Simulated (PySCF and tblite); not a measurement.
Results of a calculation; reference values are marked as such.
3 regioisomers of C₃H₂BrNS:

```json
{"isomer": "A", "SMILES": "[Br:1][c:2]1[cH:3][cH:4][s:5][n:6]1"}
{"isomer": "B", "SMILES": "[Br:1][c:2]1[cH:3][n:4][s:5][cH:6]1"}
{"isomer": "C", "SMILES": "[Br:1][c:2]1[cH:3][cH:4][n:5][s:6]1"}
```

Protocol: conformer search, at most 6 conformers an isomer, GFN2-xTB geometries, energies mPW1PW91/pcSseg-1 (IEF-PCM, acetone) (D3(BJ) added where defined), weights at 298.15 K with GFN2-xTB thermal terms. Programs: PySCF with density fitting and tblite.

(1) Rank the isomers by free energy at 298.15 K.

Answers

(1) 
```
isomer  ΔG (kcal/mol)  ΔE, lowest conformer  conformers  largest weight %  rms dipole (D)
     A            0.0                   0.0           1               100            4.13
     B            1.9                   2.0           1               100            2.00
     C            3.4                   3.4           1               100            2.23
```

Timing: the calculation behind this (8 atoms in its input) took 49 s of wall time on one thread of Arm Neoverse V2, with a peak memory of 0.84 GiB. The host was shared, so the time is rough.
